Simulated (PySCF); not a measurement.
NICS in rings of unrelated molecules.

Probes without a nucleus sit at each ring's centroid and 1 Å off its mean plane on both sides; NICS is minus the shielding there, NICSzz its component along the normal. Level: GIAO PBE0/pcSseg-1 (PySCF, non-relativistic, gas phase) on the GFN2-xTB geometries, one conformer each. Atom numbers follow the mapped SMILES.

Question: Order these rings by mean NICS(1)zz, lowest (most negative) first (ppm).
A. ring C1–C2–C3–P4–C5 in `[cH:1]1[cH:2][cH:3][pH:4][cH:5]1`
B. ring C5–C6–C7–C8–C10–C11 in `[CH3:1][P@@:2](=[O:3])([O-:4])[c:5]1[cH:6][cH:7][c:8]([Cl:9])[cH:10][cH:11]1` (charge -1)
C. ring Si3–O4–C5–C6–C7–O8 in `[F:1][CH2:2][SiH:3]1[O:4][CH2:5][CH2:6][CH2:7][O:8]1`
D. ring C4–C5–C6–C7–C8–C9 in `[SH:1][SiH2:2][SiH2:3][c:4]1[cH:5][cH:6][cH:7][cH:8][cH:9]1`

Answer: D (-28.7), B (-27.5), A (-14.9), C (3.2).

```
                      SMILES                                                           ring  NICS(0)  NICS(1)  NICS(1)zz  HOMA  rms pucker (Å)  ring atoms with four or more neighbours
       S[SiH2][SiH2]c1ccccc1               6-membered carbocycle; formal bonds all aromatic     -8.1    -11.4      -28.7  1.00            0.00                                        0
C[P@@](=O)([O-])c1ccc(Cl)cc1               6-membered carbocycle; formal bonds all aromatic     -9.4    -11.4      -27.5  1.00            0.00                                        0
                  c1cc[pH]c1  5-membered ring with P; bonds drawn aromatic by RDKit's count     -5.1     -6.6      -14.9  0.16            0.04                                        0
              FC[SiH]1OCCCO1       6-membered ring with 2 O and Si; formal bonds all single     -1.5     -1.0        3.2     –            0.20                                        4
```

NICS(0) gives another order. The isotropic NICS(1) ties some rings at the printed digit and otherwise keeps the order. HOMA uses Krygowski's 1993 parameters; it is left out where a ring has a four-coordinate atom, a triple bond, no multiple bond or a kind of bond without parameters. NICS(1) and NICS(1)zz are means over the two faces.

Timing: 4 timed runs behind this (PBE0/pcSseg-1 NMR shielding; inputs of 10 to 19 atoms) took 23 s to 1.7 min of wall time each, on one thread of Arm Neoverse N1 (where recorded). Some hosts were shared, so the times are rough.
